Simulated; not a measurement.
Results of a calculation; reference values are marked as such.
Ag, configuration [Ar] 3d10 4s2 4p5 4d10 5s1 5d1 (not the ground configuration). Level of theory: Dirac Kohn-Sham, PBE, spin-unpolarised, spherical densities, finite nucleus; open shells are shared between the two j in proportion to 2j + 1; Fermi nuclear charge, rms radius 4.5454 fm (a radial shooting solver on a logarithmic mesh with Libxc functionals).

Normalised radial functions P(r) = r R(r) (large component), r in bohr:

```
   r/bohr * 5d5/2 (the largest magnitude, 0.335, reaches the edge; | marks zero)
 0.002053                             *
 0.002429                             *
  0.00285                             *
 0.003372                             *
 0.003957                             *
  0.00468                             *
 0.005492                             *
 0.006497                             *
 0.007625                             *
 0.009019                             *
  0.01058                             *
  0.01252                             *
  0.01469                             *
  0.01738                             *
   0.0204                             *
  0.02413                             *
  0.02831                             *
  0.03349                             *
  0.03931                             *
   0.0465                             *
  0.05456                             *
  0.06455                             |*
  0.07574                             |*
   0.0896                             |*
   0.1051                             |*
   0.1244                             | *
    0.146                             | *
   0.1727                             |  *
   0.2026                             |  *
   0.2397                             |  *
   0.2813                             |  *
   0.3327                             | *
   0.3905                             |*
   0.4619                            *|
   0.5421                           * |
   0.6412                         *   |
   0.7525                        *    |
   0.8901                        *    |
    1.045                        *    |
    1.236                         *   |
     1.45                          *  |
    1.715                            *|
    2.013                             | *
    2.381                             |   *
    2.794                             |      *
    3.306                             |          *
    3.879                             |             *
    4.589                             |                *
    5.385                             |                   *
     6.37                             |                      *
    7.475                             |                         *
    8.843                             |                          *
    10.38                             |                         *
    12.28                             |                     *
    14.41                             |               *
    17.04                             |          *
       20                             |     *
    23.66                             |  *
    27.76                             |*
    32.84                             *
```

5d5/2: eigenvalue -0.712 eV, 2 radial nodes at r = 0.427, 1.81 bohr, <r> = 9.91 bohr, 90 % of the charge inside 14.8 bohr.

Time and hardware: the calculation behind this took 0.2 s of wall time on one thread (processor not recorded).
